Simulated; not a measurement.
Species: Pa III. Configuration: [Rn] 5f2 6d1. All-electron calculation, scalar-relativistic Kohn-Sham, BLYP, spin-unpolarised, spherical densities, point nucleus. Program: a radial shooting solver on a logarithmic mesh with Libxc functionals.

Unscreened Slater integrals over Kohn-Sham orbitals (hartree).

F0(6d,6d): 0.31897
F2(6d,6d): 0.17007
F4(6d,6d): 0.11343
F0(6d,5f): 0.38403
F2(6d,5f): 0.14018
F4(6d,5f): 0.078608
G1(6d,5f): 0.10022
G3(6d,5f): 0.071237
G5(6d,5f): 0.052616
F0(6d,6p): 0.37310
F2(6d,6p): 0.17443
G1(6d,6p): 0.18529
G3(6d,6p): 0.11643
F0(6d,6s): 0.38854
G2(6d,6s): 0.088238
F0(5f,5f): 0.59366
F2(5f,5f): 0.28799
F4(5f,5f): 0.18502
F6(5f,5f): 0.13468
F0(5f,6p): 0.52263
F2(5f,6p): 0.24566
G2(5f,6p): 0.18457
G4(5f,6p): 0.13243
F0(5f,6s): 0.59115
G3(5f,6s): 0.20127
F0(6p,6p): 0.48618
F2(6p,6p): 0.26596
F0(6p,6s): 0.53061
G1(6p,6s): 0.33110
F0(6s,6s): 0.59644

Derived for the open shells (J is the average intra-shell exchange parameter used in DFT+U). 5f: F4/F2 = 0.642, F6/F2 = 0.468, J = (286 F2 + 195 F4 + 250 F6)/6435 = 0.02364 hartree. 6d: Racah B = F2/49 - 5 F4/441 = 0.002185 hartree, C = 35 F4/441 = 0.009002 hartree, C/B = 4.12, F4/F2 = 0.667, J = (F2 + F4)/14 = 0.02025 hartree.

Time and hardware: the calculation behind this needed 0.11 s of wall time on one thread (processor not recorded).
